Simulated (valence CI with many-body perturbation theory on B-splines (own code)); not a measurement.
# The 21-electron sequence from Sc to Es78+

Computed by valence CI with perturbative core correlation (CI+MBPT): three valence electrons over a frozen Dirac-Fock core [Ar], a basis of 9 s, 9 p, 10 d, 8 f, 5 g, 3 h, 1 i functions for each j, with the one-electron correlation potential Σ1, the two-electron term Σ2, the three-electron term Σ3, Breit, model QED; selected CI, second order for the rest (own B-spline code, finite nucleus). Basis and details of the method differ along the sequence, and some ions are missing.

Excitation energies in eV above the lowest level of each ion. Labels name the leading LS component, so a column can jump where levels mix; a blank means that no level of the computed list carries the label, and where several do, the lowest of them is shown. The ionisation energies from NIST are mostly theoretical or semi-empirical. By estimate, terms of the open shell hold to 2 to 4 % up to charges of about 25 and to about 1 % beyond; near the neutral end and where shells cross, configurations can be misplaced by 0.1 to 0.6 eV.

| Ion | Lowest level | IE (eV) | IE, NIST (eV) | 3d3 4F_3/2 | 3d3 4F_5/2 | 3d3 4P_3/2 | 3d3 2G_7/2 | 3d3 2D_3/2 | 3d3 2D_5/2 | 3d3 2H_11/2 |
| --- | --- | --- | --- | --- | --- | --- | --- | --- | --- | --- |
| Sc | 3d 4s2 2D_3/2 | 6.553 | 6.56149 |  |  |  |  |  |  |  |
| Co6+ | 3d3 4F_3/2 | 128.76 | 128.9 ± 0.5 | 0 | 0.08699 | 2.709 | 2.848 | 4.111 | 4.076 | 3.990 |
| As12+ | 3d3 4F_3/2 | 375.26 | 375 ± 3 | 0 | 0.3984 | 4.446 | 4.968 | 6.194 | 7.289 | 7.069 |
| Zr19+ | 3d3 4F_3/2 | 803.62 | 803 ± 4 | 0 | 1.513 | 6.580 | 8.576 | 10.57 | 13.00 | 12.32 |
| Pd25+ | 3d3 4F_3/2 | 1290.7 | 1290 ± 4 | 0 | 3.903 | 9.244 | 14.13 | 17.35 | 21.27 | 19.82 |
| Te31+ | 3d3 4F_3/2 | 1889.2 | 1889 ± 4 | 0 | 8.709 | 14.11 | 24.24 | 28.99 | 34.39 | 32.08 |
| Ce37+ | 3d3 4F_3/2 | 2600.2 | 2600 ± 4 | 0 | 17.05 | 22.56 | 41.37 | 80.63 | 53.28 | 51.22 |
| Gd43+ | 3d3 4F_3/2 | 3425 | 3424 ± 4 | 0 | 30.07 | 35.79 | 38.03 | 101.6 | 80.59 | 79.51 |
| Yb49+ | 3d3 4F_3/2 | 4365 | 4364 ± 4 | 0 | 49.00 | 55.05 | 58.28 | 146.3 | 81.05 | 119.5 |
| Os55+ | 3d3 4F_3/2 | 5422 | 5421 ± 5 | 0 | 75.29 | 81.75 | 85.75 | 205.1 | 111.9 | 174.0 |
| Pb61+ | 3d3 2D_3/2 | 6597.9 | 6597 ± 12 |  | 110.6 | 117.5 | 122.1 | 0 | 151.5 | 246.5 |
| Ac68+ | 3d3 2D_3/2 | 8123.1 | 8120 ± 50 |  | 165.6 | 173.2 | 178.2 | 0 | 211.6 |  |
| Es78+ | 3d3 2D_3/2 | 10596 | 10590 ± 120 |  | 276.8 | 285.3 | 290.7 | 0 | 330.0 |  |

Task: Does the computed ground configuration or its J change in this range?

Result: Yes, from 3d 4s2 2D_3/2 in Sc to 3d3 4F_3/2 in Co6+.

Shares of the ionisation energy in eV, for some of the ions:

```tsv
Ion	Σ1	Σ2	Σ3	Breit	QED
Sc	0.205	-0.103	-0.00326	-0.000983	-0.000751
As12+	2.41	4.09	0.00509	-0.0583	0.0137
Pd25+	2.59	5.04	0.0339	-0.551	0.0499
Ce37+	2.62	5.61	0.0600	-1.73	0.119
Yb49+	2.65	6.01	0.0694	-3.84	0.225
Pb61+	2.73	6.30	0.0710	-7.15	0.367
Es78+	2.92	6.60	0.0671	-14.5	0.591
```

Run times: 13 timed runs behind this took 26 s to 5 min of wall time each (median 44 s), on one thread of various Arm Neoverse and Intel Xeon processors. The hosts were shared with other jobs, which can slow a run.
